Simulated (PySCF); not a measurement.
**Ionisation energy of Po⁸²⁺ by level of theory**

Po⁸²⁺ 1s2 (1S) → Po⁸³⁺ 1s1 (2S), as a difference of total energies. Calculation: PySCF 2.14, in an uncontracted even-tempered set (16 s from 280 bohr⁻², ratio 2.2; 7 p from 420 bohr⁻², ratio 2.4; 4 d from 1300 bohr⁻², ratio 2.4; 3 f from 1900 bohr⁻², ratio 2.4; 3 g from 2800 bohr⁻², ratio 2.4); the spin-free X2C one-electron Hamiltonian (Gaussian nucleus). Correlated levels: nothing frozen; virtual orbitals above 40 to 60 times the deepest correlated orbital energy dropped. The calculations carry no spin-orbit coupling.

| method | ionisation energy (eV) |
| --- | --- |
| UHF | 105363.4 |
| MP2 (all electrons) | 105365.7 |
| SCS-MP2 (all electrons) | 105366.2 |
| CCSD (all electrons) | 105365.7 |

Problem. How much does correlation contribute at MP2 (all electrons)?

Solution. 105365.7 − (105363.4) = 2.3 eV, measured against UHF.

For this ion Breit and QED terms and the two-electron picture change, all absent here, outweigh the differences among the correlated methods.

With two correlated electrons CCSD is exact in that space.

For comparison: 105064.3 ± 0.4 eV (theoretical estimate listed by NIST; NIST Atomic Spectra Database, ionization energies).
